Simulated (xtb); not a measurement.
BaO (SMILES [O]=[Ba]), singlet, from a rough starting geometry (GFN-xTB shapes and energies of metal compounds can be far from the true ones).

Input for xtb:
```
$ xtb mol.xyz --gfn 2 --opt vtight --json

# file mol.xyz
2

Ba     0.00448345    -0.01942330    -1.06156255
O      0.00447773     0.03884742     1.02745298
```

### Question
Give the dipole moment at the level GFN2-xTB (xtb).

### Answer
7.24 D

### Question
What is the computed HOMO-LUMO gap (GFN2-xTB)?

### Answer
0.88 eV
